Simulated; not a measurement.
The structure below was handed to an optimiser as a first guess. [Si(OH)4]+ (intended: bonds 4 H–O, 4 O–Si), positions of Si2 and O3 exchanged.

```xyz
9

O      0.7073     1.1927    -0.8467
Si    -1.0380     0.7117     1.0274
O      0.0000     0.0000     0.0000
O     -0.6744    -1.0036    -1.0852
O      1.0051    -0.9008     0.9044
H      0.9875     1.9751    -0.3813
H     -1.4025     0.1914     1.7372
H     -1.1433    -0.6254    -1.8230
H      1.5583    -1.5411     0.4670
```
Charge +1, spin multiplicity 2.

Problem. What does the optimisation end at, by PBE0/def2-TZVP, unrestricted?

Solution. After 46 energy evaluations the energy has fallen by 1873.5 kJ/mol and it rearranges. Against the start: Newly counted as bonds: O1–O3 (1.62 → 1.30 Å), Si2–O4 (2.75 → 1.58 Å), Si2–O5 (2.61 → 1.58 Å). The end point (Cs): minimum.

Final geometry:
Bonds (Å): O1–O3 1.296, O1–H6 0.985, Si2–O3 1.905, Si2–O4 1.585, Si2–O5 1.585, Si2–H7 1.455, O4–H8 0.960, O5–H9 0.960; angles (°): O3–O1–H6 105.1, O3–Si2–O4 99.4, O3–Si2–O5 99.4, O3–Si2–H7 100.7, O4–Si2–O5 123.3, O4–Si2–H7 114.1, O5–Si2–H7 114.1, O1–O3–Si2 113.2, Si2–O4–H8 130.4, Si2–O5–H9 130.5.

Another start of this set ends 331.8 kJ/mol lower at this level (the intended structure, bonds 4 H–O, 4 O–Si; C2). At the end point <S²> = 0.75. Bonds are judged by distance (1.2 times the sum of covalent radii, 1.32 for bridging hydrogen, 1.5 where pieces are held stiffly; atoms across a flat four-ring of two O, N, S or halogen bridges, and doubly bridged s-block atoms, are not joined).

The first relaxation and Hessian took very roughly 16 core-minutes.
